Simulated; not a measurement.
Values are calculated unless marked as measured or tabulated.
Es+, configuration [Rn] 5f11 7s1.

Code: a radial shooting solver on a logarithmic mesh with Libxc functionals. Model: scalar-relativistic Kohn-Sham, r2SCAN, spin-polarised, spherical densities, finite nucleus; open shells are filled with parallel spins first (spin-orbit coupling, left out, can overturn this in heavy ions); meta-GGA in the generalised Kohn-Sham scheme; Fermi nuclear charge, rms radius 5.85 fm (estimated from 0.836 A^(1/3) + 0.57 fm).

Energy parts (Ry):
total: -67596.7479
kinetic: 82151.0589
electron-nucleus: -173525.7415
Hartree: 24858.2472
exchange-correlation: -1080.3125

Orbitals (lengths in bohr, moments of r in powers of bohr; <r^-3> diverges for s and p1/2; r(max) is where P^2 peaks):
\begin{tabular}{lrrrrr}
orbital & occ. & eigenvalue (Ry) & <1/r> & <r^-3> & r(max) \\ \hline
1s up & 1 & -10226.80 & 140.8 & - & 0.007063 \\
1s down & 1 & -10226.80 & 140.8 & - & 0.007063 \\
2s up & 1 & -1971.327 & 33.28 & - & 0.04295 \\
2s down & 1 & -1971.326 & 33.28 & - & 0.04295 \\
2p up & 3 & -1591.851 & 26.56 & 65370 & 0.03756 \\
2p down & 3 & -1591.850 & 26.56 & 65370 & 0.03756 \\
3s up & 1 & -510.7188 & 12.18 & - & 0.1222 \\
3s down & 1 & -510.6756 & 12.18 & - & 0.1222 \\
3p up & 3 & -406.8422 & 10.32 & 16360 & 0.1268 \\
3p down & 3 & -406.7962 & 10.32 & 16360 & 0.1268 \\
3d up & 5 & -326.4462 & 9.471 & 1685 & 0.1042 \\
3d down & 5 & -326.4108 & 9.472 & 1685 & 0.1042 \\
4s up & 1 & -136.4747 & 5.332 & - & 0.2712 \\
4s down & 1 & -136.4546 & 5.330 & - & 0.2712 \\
4p up & 3 & -102.5493 & 4.600 & 4475 & 0.2933 \\
4p down & 3 & -102.5371 & 4.599 & 4473 & 0.2933 \\
4d up & 5 & -71.76778 & 4.147 & 426.7 & 0.2958 \\
4d down & 5 & -71.75193 & 4.147 & 426.5 & 0.2959 \\
4f up & 7 & -40.49644 & 3.804 & 97.89 & 0.2540 \\
4f down & 7 & -40.46109 & 3.804 & 97.86 & 0.2541 \\
5s up & 1 & -31.66918 & 2.444 & - & 0.5548 \\
5s down & 1 & -31.55378 & 2.450 & - & 0.5542 \\
5p up & 3 & -20.91586 & 2.085 & 1125 & 0.6198 \\
5p down & 3 & -20.75632 & 2.090 & 1132 & 0.6188 \\
5d up & 5 & -10.42996 & 1.753 & 90.37 & 0.6910 \\
5d down & 5 & -10.24057 & 1.757 & 90.95 & 0.6897 \\
6s up & 1 & -4.91245 & 1.039 & - & 1.166 \\
6s down & 1 & -4.77040 & 1.029 & - & 1.170 \\
6p up & 3 & -2.39974 & 0.7975 & 169.1 & 1.416 \\
6p down & 3 & -2.30635 & 0.7902 & 164.2 & 1.425 \\
5f up & 7 & -0.90166 & 1.183 & 10.63 & 0.8451 \\
7s up & 1 & -0.73063 & 0.3500 & - & 3.112 \\
5f down & 4 & -0.72734 & 1.168 & 10.41 & 0.8461 \\
7s down & 0 & -0.59725 & 0.3430 & - & 3.142 \\
\end{tabular}

The highest occupied level is 5f down at -9.896 eV. Summed over all electrons, <r^2> = 67.88 bohr^2, which gives a Langevin (diamagnetic) susceptibility term of -53.8 x 10^-6 cm^3/mol. The spin density at the nucleus is 296.3 e/bohr^3 (1s 1.4, 2s -0.8, 3s -22.3, 4s 29.1, 5s -81.6, 6s 74.5, 7s 296.1). The electron density at the nucleus is 1.255e+07 e/bohr^3 (large components only). The density falls to 0.001 e/bohr^3 at r = 4.40 bohr.

The run behind this took 0.35 s (wall time) on one thread (processor not recorded).
